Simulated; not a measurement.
Species: C4H12Zr, net charge 0, singlet state. 
Structure (B3LYP-D3(BJ)/def2-TZVP minimum search):
```xyz
17

Zr     0.0000     0.0000     0.0000
C      1.5482     0.9889    -1.2650
H      1.5112     0.6211    -2.2969
H      2.5562     0.7978    -0.8789
H      1.4025     2.0751    -1.2928
C      0.9940    -1.1092     1.6604
H      0.6797    -0.7247     2.6376
H      2.0847    -1.0176     1.6013
H      0.7469    -2.1766     1.6271
C     -1.1783    -1.4261    -1.2461
H     -2.2435    -1.1674    -1.2442
H     -1.0838    -2.4519    -0.8713
H     -0.8355    -1.4189    -2.2873
C     -1.3638     1.5464     0.8507
H     -1.0758     2.5521     0.5233
H     -1.3426     1.5338     1.9466
H     -2.4001     1.3774     0.5355
```
Charge 0, spin multiplicity 1.

Property: vertical ionisation energy (to the doublet state of charge +1; each state is the SCF solution reached for its spin; the molecule has degenerate orbitals, so one determinant may break the symmetry), in eV. Correlated levels leave the core frozen unless marked. UHF or UKS for open shells. No spin-orbit coupling. Frozen are the shells of the preceding noble gas and the d and f shells that filled before the atom's block. In def2 rows, elements after Kr have scalar-relativistic effective core potentials. CBS marks a two-point X^-3 extrapolation of the correlation energy; Hartree-Fock from the larger set. [CCSD(T)-MP2]/basis is that difference in the basis named.

```csv
level,program,vertical ionisation energy (eV)
r2SCAN/def2-TZVPD,unnamed code,…
SCS-MP2/def2-SVPD,unnamed code,9.38
CCSD/def2-SVPD,unnamed code,…
"RI-MP2/CBS(def2-TZVPPD,def2-QZVPPD)+[CCSD(T)-MP2]/def2-TZVPPD",unnamed code,9.55
```

Problem. Fill in the missing entries.

Solution. 
- r2SCAN/def2-TZVPD, vertical ionisation energy (eV): 8.81
- CCSD/def2-SVPD, vertical ionisation energy (eV): 9.32
